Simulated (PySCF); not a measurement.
Compound: C8H8F2.
Cartesian coordinates in Å at the PBE0-D3(BJ)/def2-SVP level; atoms count from 1:
```
atom  x, y, z in Å
F1     3.0894    0.0088    0.5652
C2     1.9125   -0.5829    0.8883
F3     2.1212   -1.9227    0.9240
C4     0.8950   -0.2713   -0.1780
C5    -0.5567   -0.7534    0.0750
C6    -0.9224    0.1750    1.2410
C7    -0.3223    1.3469    1.0107
C8     0.4471    1.2068   -0.3098
C9    -0.5957    1.0098   -1.4181
C10   -1.1960   -0.1616   -1.1881
H11    1.6269   -0.2523    1.8995
H12    1.2985   -0.6648   -1.1239
H13   -0.7061   -1.8275    0.2400
H14   -1.5971   -0.0862    2.0569
H15   -0.3932    2.2644    1.5954
H16    1.2284    1.9523   -0.5016
H17   -0.8183    1.7401   -2.1966
H18   -2.0238   -0.6144   -1.7344
```

All values: PBE0/def2-SVPD (PySCF, non-relativistic), on one gas-phase PBE0-D3(BJ)/def2-SVP geometry that isn't relaxed in the solvent. The solvent is an IEF-PCM continuum (cavity from Bondi-type radii × 1.2), and excitations are vertical TDDFT with non-equilibrium linear response and a frozen core. Specific hydrogen bonds and non-electrostatic terms are outside this model.

```
run  E − E(gas) (kJ/mol)  HOMO (eV)  HOMO–LUMO gap (eV)  dipole (D)  lowest singlet (eV)  static polarisability (au)
gas                 0.00      -6.93                6.10        2.50                 4.97                        84.0
  P               -17.55      -6.74                6.12        2.91                 4.96                       115.4
  Q               -12.84      -6.77                6.11        2.82                 4.95                       105.0
```

**Question.** The runs were made in acetonitrile and chloroform. Which run belongs to which solvent?

**Answer.** P = acetonitrile, Q = chloroform. The dielectric constants are 4.711 (chloroform), 35.69 (acetonitrile), and the energy falls further as ε rises. The optical constants n² used for the excitations are 2.09, 1.81 in the same order. In this model the ground state sees the solvent through ε alone.

**Question.** How constant is the ratio of the lowering to (ε − 1)/(2ε + 1)?

**Answer.** 
```json
{"solvent": "chloroform", "(ε − 1)/(2ε + 1)": "0.356", "E − E(gas) (kJ/mol)": "-12.84", "ratio (kJ/mol)": "-36.1", "polarisation term (kJ/mol)": "-13.82"}
{"solvent": "acetonitrile", "(ε − 1)/(2ε + 1)": "0.479", "E − E(gas) (kJ/mol)": "-17.55", "ratio (kJ/mol)": "-36.6", "polarisation term (kJ/mol)": "-19.43"}
```

The ratio changes by +1.6 % in size from chloroform to acetonitrile. The polarisation term is half the interaction of the solute with the induced surface charges.

Time and hardware: 3 timed runs behind this (TDDFT PBE0/def2-SVPD; inputs of 18 atoms) took 58 to 75 s of wall time each, on one thread of Arm Neoverse V1. The hosts were shared with other jobs.
